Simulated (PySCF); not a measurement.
Planning a shielding job on `FC[SiH2]O[SiH2][SiH3]`.

Method: GIAO mPW1PW91/pcSseg-1 NMR shielding, non-relativistic, gas phase (PySCF 2.14.0, density-fitted response routines). Geometry: PBE0-D3(BJ)/def2-SVP. Work: shieldings, density fitting. A driver script takes a list of jobs; this job's settings line and coordinates (Å) are shown.

Input:
```
{"job": {"kind": "nmr", "xc": "mPW1PW91", "basis": "pcSseg-1", "pop": false}, "charge": 0, "multiplicity": 1}
F     -1.504688    -0.081263    -1.329386
C     -2.188197     0.621603    -0.346919
Si    -0.915599     1.267502     0.898695
O     -0.035420    -0.027897     1.436075
Si     0.848618    -1.292372     0.791280
Si     2.138882    -0.566310    -1.032647
H     -2.770028     1.431947    -0.821131
H     -2.907275    -0.061429     0.139700
H     -1.609251     1.909867     2.050432
H     -0.018604     2.249175     0.217878
H     -0.070097    -2.396936     0.377827
H      1.740000    -1.808815     1.872373
H      1.265460    -0.020360    -2.113810
H      2.930309    -1.717858    -1.569607
H      3.090887     0.501530    -0.593143
```

Hardware: one thread of an x86-64 server, on a shared host.

The basis has 168 functions.

Task: Which is nearest to the wall time?
A. 1.9 s
B. 2.0 min
C. 15 s

Result: C. The run took 15 s. The SCF took 13 cycles.

The SCF part of the output:
```
coarse grid: 13712 points
cycle   1  E = -1086.8756670073  dE =  1.923e-01  |g| = 8.503e-01  |ddm| = 3.368e+00
cycle   2  E = -1086.6062539326  dE =  2.694e-01  |g| = 1.465e+00  |ddm| = 1.783e+00
cycle   3  E = -1086.9976475732  dE = -3.914e-01  |g| = 1.148e-01  |ddm| = 1.336e+00
cycle   4  E = -1086.9997174787  dE = -2.070e-03  |g| = 6.632e-02  |ddm| = 1.508e-01
cycle   5  E = -1087.0003667305  dE = -6.493e-04  |g| = 1.176e-02  |ddm| = 4.468e-02
cycle   6  E = -1087.0003889345  dE = -2.220e-05  |g| = 3.289e-03  |ddm| = 1.045e-02
cycle   7  E = -1087.0003911927  dE = -2.258e-06  |g| = 5.970e-04  |ddm| = 2.835e-03
final grid: 118152 points
cycle   8  E = -1087.0478642366  dE = -1.758e-05  |g| = 6.103e-03  |ddm| = 1.536e-02
cycle   9  E = -1087.0478551602  dE =  9.076e-06  |g| = 9.454e-03  |ddm| = 9.515e-03
cycle  10  E = -1087.0478710567  dE = -1.590e-05  |g| = 6.911e-04  |ddm| = 6.054e-03
cycle  11  E = -1087.0478711520  dE = -9.531e-08  |g| = 2.050e-04  |ddm| = 6.925e-04
cycle  12  E = -1087.0478711590  dE = -6.985e-09  |g| = 7.189e-05  |ddm| = 1.585e-04
cycle  13  E = -1087.0478711597  dE = -7.615e-10  |g| = 1.359e-05  |ddm| = 5.401e-05
converged SCF energy = -1087.0478711597
```

On the final grid dE counts from the start density on that grid.

The host was shared with other jobs, so the times are rough.
